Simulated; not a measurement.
Input file for Ga(H)2(Me)(OH2) (CH7GaO), SMILES O.[CH3][GaH2] (of its parts, which are bonded in the computed structure), neutral, multiplicity 1, PBE-D3(BJ)/def2-SVP.

Input:
```yaml
crystal:
  periodic: [false, false, false]
  atoms:
    - {symbol: Ga, position_ang: [0.45673337, 0.12374671, 0.00000000]}
    - {symbol: H, position_ang: [1.19591484, -0.24999155, 1.35281455]}
    - {symbol: H, position_ang: [1.19591485, -0.24999154, -1.35281455]}
    - {symbol: C, position_ang: [-0.92662276, 1.53078858, 0.00000000]}
    - {symbol: H, position_ang: [-1.56830923, 1.47093100, -0.89365928]}
    - {symbol: H, position_ang: [-1.56830923, 1.47093100, 0.89365928]}
    - {symbol: H, position_ang: [-0.45415580, 2.52790301, -0.00000000]}
    - {symbol: O, position_ang: [-0.78525408, -1.69146480, -0.00000000]}
    - {symbol: H, position_ang: [-0.55901040, -2.22947157, -0.77103542]}
    - {symbol: H, position_ang: [-0.55901040, -2.22947157, 0.77103542]}
basis:
  gaussian:
    orbitals: def2-SVP
hamiltonian:
  xc: pbe
  dispersion: d3bj
relax: {f_tol: 0.002, max_steps: 200}
```

Output:

```
WARN dft: RAYON_NUM_THREADS=1 ignored (pool sized by the plan → 1); use --threads N
Functional definition: PBE
integrals: 0.04 GiB planned
1062 factors; their error is unknown
mean field: 0.24 GiB planned
mean field evaluation 1: about -55543.2065 eV, gradient 7.7e1 eV
mean field evaluation 2: about -55518.8635 eV, gradient 1.3e2 eV
mean field evaluation 4: about -55554.8610 eV, gradient 8.6e0 eV
mean field evaluation 8: about -55555.0144 eV, gradient 2.1e-1 eV
mean field evaluation 16: about -55554.9764 eV, gradient 1.4e-4 eV
mean field -55554.97639754 eV, -2041.6077260941 hartree, gradient 2.9e-5 eV, S^2 0.000000; 0 other end points of the search recorded, 0 dependent functions left out
the calculation of the forces begins
reference -55554.97643517 eV, -2041.6077274770 hartree; 26, 26 occupied and 69, 69 virtual orbitals, 1062 factors
relax step   1: F+E_penalty+E_count = -55555.11772006 eV  Δ(F+E_penalty+E_count) = +0.000e0 eV  max|allowed force component| = 4.569e-1 eV/Å  Δτ_max = 0.0000 Å  (28 SCF iters, accepted)
these checks for a lower state are left out or cut short: starts, cluster_reference, orbital_swaps, neighbouring_geometries, increment
integrals: 0.04 GiB planned
1062 factors; their error is unknown
mean field: 0.24 GiB planned
mean field -55554.98847713 eV, -2041.6081700108 hartree, gradient 1.3e-5 eV, S^2 0.000000; 0 other end points of the search recorded, 0 dependent functions left out
the calculation of the forces begins
reference -55554.98851479 eV, -2041.6081713950 hartree; 26, 26 occupied and 69, 69 virtual orbitals, 1062 factors
relax step   2: F+E_penalty+E_count = -55555.12952519 eV  Δ(F+E_penalty+E_count) = -1.181e-2 eV  max|allowed force component| = 1.550e-1 eV/Å  Δτ_max = 0.0174 Å  (28 SCF iters, accepted)
these checks for a lower state are left out or cut short: starts, cluster_reference, orbital_swaps, neighbouring_geometries, increment
integrals: 0.04 GiB planned
1062 factors; their error is unknown
mean field: 0.24 GiB planned
mean field evaluation 32: about -55554.9913 eV, gradient 3.7e-4 eV
mean field -55554.99132831 eV, -2041.6082747897 hartree, gradient 1.3e-5 eV, S^2 0.000000; 0 other end points of the search recorded, 0 dependent functions left out
the calculation of the forces begins
reference -55554.99136602 eV, -2041.6082761755 hartree; 26, 26 occupied and 69, 69 virtual orbitals, 1062 factors
relax step   3: F+E_penalty+E_count = -55555.13212078 eV  Δ(F+E_penalty+E_count) = -2.596e-3 eV  max|allowed force component| = 7.177e-2 eV/Å  Δτ_max = 0.0250 Å  (28 SCF iters, accepted)
these checks for a lower state are left out or cut short: starts, cluster_reference, orbital_swaps, neighbouring_geometries, increment
integrals: 0.04 GiB planned
1062 factors; their error is unknown
mean field: 0.24 GiB planned
mean field -55554.99170036 eV, -2041.6082884623 hartree, gradient 1.3e-5 eV, S^2 0.000000; 0 other end points of the search recorded, 0 dependent functions left out
the calculation of the forces begins
reference -55554.99173806 eV, -2041.6082898478 hartree; 26, 26 occupied and 69, 69 virtual orbitals, 1062 factors
relax step   4: F+E_penalty+E_count = -55555.13249380 eV  Δ(F+E_penalty+E_count) = -3.730e-4 eV  max|allowed force component| = 1.999e-2 eV/Å  Δτ_max = 0.0071 Å  (28 SCF iters, accepted)
these checks for a lower state are left out or cut short: starts, cluster_reference, orbital_swaps, neighbouring_geometries, increment
integrals: 0.04 GiB planned
1062 factors; their error is unknown
mean field: 0.24 GiB planned
mean field -55554.99175052 eV, -2041.6082903057 hartree, gradient 1.3e-5 eV, S^2 0.000000; 0 other end points of the search recorded, 0 dependent functions left out
the calculation of the forces begins
reference -55554.99178823 eV, -2041.6082916917 hartree; 26, 26 occupied and 69, 69 virtual orbitals, 1062 factors
relax step   5: F+E_penalty+E_count = -55555.13252292 eV  Δ(F+E_penalty+E_count) = -2.912e-5 eV  max|allowed force component| = 5.522e-3 eV/Å  Δτ_max = 0.0040 Å  (29 SCF iters, accepted)
these checks for a lower state are left out or cut short: starts, cluster_reference, orbital_swaps, neighbouring_geometries, increment
integrals: 0.04 GiB planned
1062 factors; their error is unknown
mean field: 0.24 GiB planned
mean field -55554.99173730 eV, -2041.6082898199 hartree, gradient 9.4e-6 eV, S^2 0.000000; 0 other end points of the search recorded, 0 dependent functions left out
the calculation of the forces begins
reference -55554.99177500 eV, -2041.6082912054 hartree; 26, 26 occupied and 69, 69 virtual orbitals, 1062 factors
relax step   6: F+E_penalty+E_count = -55555.13253756 eV  Δ(F+E_penalty+E_count) = -1.464e-5 eV  max|allowed force component| = 1.473e-3 eV/Å  Δτ_max = 0.0019 Å  (21 SCF iters, accepted)
integrals: 0.04 GiB planned
1062 factors; their error is unknown
mean field: 0.24 GiB planned
mean field evaluation 64: about -55554.8468 eV, gradient 9.4e0 eV
mean field -55554.99173730 eV, -2041.6082898199 hartree, gradient 9.3e-6 eV, S^2 0.000000; 1 other end points of the search recorded, 0 dependent functions left out
the calculation of the forces begins
reference -55554.99177500 eV, -2041.6082912054 hartree; 26, 26 occupied and 69, 69 virtual orbitals, 1062 factors
Total energy: -55555.13257527 eV, -2041.6134655196 hartree
Atom 0 at     0.441497     0.118832     0.000000 Å, force     0.000549     0.000141    -0.000000 eV/Å
Atom 1 at     1.177956    -0.276655     1.362560 Å, force     0.000226     0.000148     0.000326 eV/Å
Atom 2 at     1.177956    -0.276655    -1.362560 Å, force     0.000226     0.000148    -0.000326 eV/Å
Atom 3 at    -0.933495     1.549146    -0.000000 Å, force     0.000258    -0.001473     0.000000 eV/Å
Atom 4 at    -1.577115     1.496019    -0.900912 Å, force    -0.000281     0.000515     0.000053 eV/Å
Atom 5 at    -1.577115     1.496019     0.900912 Å, force    -0.000281     0.000515    -0.000053 eV/Å
Atom 6 at    -0.439979     2.543735    -0.000000 Å, force    -0.000091     0.000873    -0.000000 eV/Å
Atom 7 at    -0.821759    -1.717959     0.000000 Å, force    -0.000482    -0.000498    -0.000000 eV/Å
Atom 8 at    -0.510027    -2.229287    -0.772335 Å, force    -0.000063    -0.000185     0.000740 eV/Å
Atom 9 at    -0.510027    -2.229287     0.772335 Å, force    -0.000063    -0.000185    -0.000740 eV/Å
Dipole moment:    -0.223703    -0.675767     0.000000 e Å
```

The run converged.

Cost: roughly 11 core-seconds.
